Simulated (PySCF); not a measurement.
## Worked example for benzotrifluoride: ionisation energy to the radical cation

Structure: `FC(F)(F)c1ccccc1` (C7H5F3).

Computed at ωB97X-D3(BJ)/ma-def2-SVP // PBE0-D3(BJ)/def2-SVP with PySCF (density fitting, grid level 2). ωB97X-D3(BJ) is ωB97X-V with D3(BJ) in place of VV10. Zero-point energies come from unscaled PBE0-D3(BJ)/def2-SVP harmonic frequencies.

```
         state       structure       E / Eh
        parent          parent  -569.042140
radical cation          parent  -568.676237
radical cation  radical cation  -568.683608
        parent  radical cation  -569.034590
```

Zero-point energy of the radical cation less that of the parent: -0.074 eV. 1 Eh = 27.2114 eV.

Q: Work out the vertical and adiabatic ionisation energy.

A: Vertical: (-568.676237) − (-569.042140) = 0.365903 Eh = 9.96 eV. Adiabatic: 0.358532 Eh = 9.756 eV, and 9.68 eV with zero-point energy.

Q: And the inner reorganisation energy of self-exchange?

A: The radical cation relaxes by 200.6 meV and the parent by 205.4 meV, so λ = 406 meV.

Note: ma-def2-SVP is a small basis, whose errors can reach tens of kJ/mol.

Run times: 5 timed runs behind this (inputs of 15 atoms) took 12 s to 42 min of wall time each (median 28 s), on one thread of Arm Neoverse V2. The hosts were shared with other jobs, which can slow a run.
